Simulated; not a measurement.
Values are calculated unless marked as measured or tabulated.
Th+, configuration [Rn] 6d1 7s2 (the NIST ground configuration). Code: a radial shooting solver on a logarithmic mesh with Libxc functionals. Model: Dirac Kohn-Sham, RPBE, spin-unpolarised, spherical densities, point nucleus; open shells are shared between the two j in proportion to 2j + 1.

Unscreened Slater integrals over Kohn-Sham orbitals (eV). Large and small components are both included.

F0(6d5/2,6d5/2): 8.4645
F2(6d5/2,6d5/2): 4.4791
F4(6d5/2,6d5/2): 2.9823
F0(6d5/2,6d3/2): 8.6332
F2(6d5/2,6d3/2): 4.5638
G2(6d5/2,6d3/2): 4.5550
G4(6d5/2,6d3/2): 3.0347
F0(6d5/2,7s1/2): 7.2386
G2(6d5/2,7s1/2): 2.7672
F0(6d5/2,6p3/2): 9.8801
F2(6d5/2,6p3/2): 4.6738
G1(6d5/2,6p3/2): 5.0660
G3(6d5/2,6p3/2): 3.1797
F0(6d3/2,6d3/2): 8.8146
F2(6d3/2,6d3/2): 4.6678
F0(6d3/2,7s1/2): 7.3274
G2(6d3/2,7s1/2): 2.6006
F0(6d3/2,6p3/2): 10.177
F2(6d3/2,6p3/2): 4.9428
G1(6d3/2,6p3/2): 5.5781
G3(6d3/2,6p3/2): 3.4918
F0(7s1/2,7s1/2): 6.5669
F0(7s1/2,6p3/2): 7.9260
G1(7s1/2,6p3/2): 0.94032
F0(6p3/2,6p3/2): 12.709
F2(6p3/2,6p3/2): 6.9613

The run behind this needed 0.29 s of wall time on one thread (processor not recorded).
